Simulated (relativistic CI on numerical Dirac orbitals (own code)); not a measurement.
## Bk XVIII: computed level list

Method of calculation: Dirac-Coulomb-Breit CI, KLI orbitals optimised for each configuration, model QED, unscaled Slater integrals (own radial code, finite nucleus).

Configuration list (outside the closed core [Kr] 4d10 4f14 5s2): 5p6.5d10.6s2, 5p6.5d10.6s.6p, 5p6.5d10.6s.5f, 5p6.5d10.6s.6d, 5p6.5d9.6s2.5f, 5p6.5d10.6s.6f, 5p6.5d10.5f.6d, 5p6.5d10.6p.6d, 5p6.5d10.6s.6g, 5p6.5d10.5f.5g, 5p6.5d10.6s.7s, 5p6.5d10.5g.6p, 5p6.5d10.6s.5g, 5p6.5d9.6s2.5g, 5p6.5d9.6s2.6p, 5p6.5d10.6s.7p, 5p5.5d10.6s2.5f, 5p6.5d10.5f.6g, 5p6.5d10.6s.7d, 5p6.5d10.5f2, 5p6.5d9.5f3, 5p6.5d10.6p2, 5p6.5d9.5f.6p2, 5p6.5d10.5f.6p, 5p6.5d9.5f2.6p, 5p6.5d10.6d2, 5p6.5d9.5f.6d2, 5p6.5d10.5g2, 5p6.5d9.5f.5g2, 5p6.5d10.5f.6f, 5p6.5d9.5f2.6f. Double excitations out of closed p, d and f shells are left out; levels of such configurations are missing from the list, as are those of other unlisted configurations, and high levels can miss mixing partners. Some configurations lack a partner that the ground configuration has and come out too high, among them 5p6.5d9.6s2.5g, 5p6.5d9.6s2.6p, 5p5.5d10.6s2.5f.

```csv
No.,Configuration,Term,J,E (cm⁻¹),%,Landé g,Lifetime (s),jj configuration (%)
1,5p6.5d10.6s2,1S,0,0,99,,,closed (99)
2,5p6.5d10.6s.5f,3F°,2,188157,99,0.664,1.51e+06,6s 5f5/2 (99)
3,5p6.5d10.6s.5f,3F°,3,191807,82,1.068,9.65e-01,6s 5f5/2 (91)
4,5p6.5d10.6s.6p,3P°,0,198019,100,,,6s 6p1/2 (100)
5,5p6.5d10.6s.5f,3F°,4,206373,99,1.249,1.93e-02,6s 5f7/2 (99)
6,5p6.5d10.6s.6p,3P°,1,213133,75,1.376,3.90e-10,6s 6p1/2 (98)
7,5p6.5d10.6s.5f,1F°,3,216009,82,1.013,9.69e-03,6s 5f7/2 (91)
8,5p6.5d10.6s.6p,3P°,2,406466,99,1.500,9.28e-06,6s 6p3/2 (99)
9,5p6.5d10.5f2,3H,4,407114,84,0.835,3.16e-08,5f5/2^2 (98)
10,5p6.5d10.5f2,3F,2,415128,76,0.740,1.71e-09,5f5/2^2 (84)
11,5p6.5d10.5f2,3H,5,423822,100,1.032,7.82e-03,5f5/2 5f7/2 (100)
12,5p6.5d10.5f2,1G,4,427635,44,1.064,2.08e-09,5f5/2 5f7/2 (93)
13,5p6.5d10.5f2,3F,3,428775,87,1.054,8.41e-10,5f5/2 5f7/2 (87)
14,5p6.5d10.5f.6p,3G,3,435639,63,0.859,1.16e-10,5f5/2 6p1/2 (89)
15,5p6.5d10.6s.6p,1P°,1,437123,73,1.122,1.39e-11,6s 6p3/2 (97)
16,5p6.5d10.5f2,3H,6,437194,91,1.150,2.05e-02,5f7/2^2 (59)
17,5p6.5d10.5f2,3P,0,442751,78,,6.68e-10,5f5/2^2 (82)
18,5p6.5d10.5f2,1D,2,444072,25,0.935,2.23e-10,5f5/2 5f7/2 (49)
19,5p6.5d10.5f2,3F,4,448294,63,1.153,5.86e-09,5f7/2^2 (98)
20,5p6.5d10.5f2,3P,2,450550,30,1.082,1.74e-10,5f5/2 6p1/2 (48)
21,5p6.5d10.5f2,3P,1,454598,100,1.500,6.73e-08,5f5/2 5f7/2 (100)
22,5p6.5d10.5f2,1I,6,458796,91,1.014,8.58e-03,5f5/2 5f7/2 (59)
23,5p6.5d10.5f.6p,3D,3,460130,48,1.184,9.28e-11,5f7/2 6p1/2 (97)
24,5p6.5d10.5f.6p,3G,4,464102,40,1.083,1.05e-10,5f7/2 6p1/2 (91)
25,5p6.5d10.5f2,3P,2,468603,57,1.271,2.08e-09,5f7/2^2 (89)
26,5p6.5d10.6p2,3P,0,481186,47,,5.32e-11,6p1/2^2 (67)
27,5p6.5d10.5f2,1S,0,511986,71,,9.84e-11,5f7/2^2 (58)
28,5p6.5d10.5f.6p,3F,3,634683,42,0.973,1.65e-11,5f5/2 6p3/2 (98)
29,5p6.5d10.5f.6p,3F,2,643267,46,0.910,1.55e-11,5f5/2 6p3/2 (96)
30,5p6.5d10.5f.6p,3G,4,644511,55,1.101,1.69e-11,5f5/2 6p3/2 (81)
31,5p6.5d10.5f.6p,3D,1,652665,99,0.500,1.53e-11,5f5/2 6p3/2 (99)
32,5p6.5d10.5f.6p,3D,3,659307,48,1.173,1.58e-11,5f7/2 6p3/2 (98)
33,5p6.5d10.5f.6p,3G,5,659416,100,1.199,1.74e-11,5f7/2 6p3/2 (100)
34,5p6.5d10.5f.6p,1G,4,661039,56,1.106,1.72e-11,5f7/2 6p3/2 (80)
35,5p6.5d10.6p2,1D,2,669256,30,1.119,1.54e-11,5f7/2 6p3/2 (52)
36,5p6.5d10.6p2,3P,1,672688,99,1.497,1.13e-11,6p1/2 6p3/2 (99)
37,5p6.5d10.5f.6p,1D,2,682779,32,1.094,2.43e-11,5f7/2 6p3/2 (46)
38,5p6.5d10.6s.6d,3D,1,789217,100,0.498,3.72e-12,6s 6d3/2 (100)
39,5p6.5d10.6s.6d,3D,2,795714,82,1.151,3.70e-12,6s 6d3/2 (89)
40,5p6.5d10.6s.6d,3D,3,824286,100,1.333,5.90e-12,6s 6d5/2 (100)
41,5p6.5d10.6s.6d,1D,2,834949,56,1.148,6.85e-12,6s 6d5/2 (71)
42,5p6.5d10.6p2,3P,2,900816,40,1.205,4.05e-12,6p3/2^2 (76)
43,5p6.5d10.6p2,1S,0,911274,71,,7.07e-12,6p3/2^2 (98)
44,5p6.5d10.5f.6d,3F°,2,979046,64,0.799,6.43e-12,5f5/2 6d3/2 (97)
45,5p6.5d10.5f.6d,3H°,4,979287,69,0.866,7.75e-12,5f5/2 6d3/2 (96)
```

Energies count from the lowest computed level; ° marks odd parity; lifetimes are radiative, by E1, M1, E2, M2, E3 decay to levels of this space only; some are left blank where a channel outside the calculation adds to the decay or the decay crosses a small, uncertain gap. Filled j subshells are mostly left out of the jj labels.

The mean weight of the leading LS term, summed over parents, in these 45 levels is 71 %, and that of the leading jj configuration (from the same eigenvectors) 87 %, so jj coupling describes them better and the LS labels are nominal.

At this charge transitions that keep the count of f electrons are usually good to a few per cent. Terms inside the open d or f shell come out 10 to 20 % too wide with unscaled integrals. Levels that differ in their count of f electrons can be misplaced by several ten thousand cm⁻¹, since the correlation energy of f electrons is missing or only estimated; rates across such gaps can be off by orders of magnitude.

LS names give the leading component of a level, which can be under half, so a name can repeat, a term be missing and a line seem to break the LS rules.

Cost: the calculation behind this took 10 s of wall time on one thread of Arm Neoverse V2. The host was shared with other jobs.
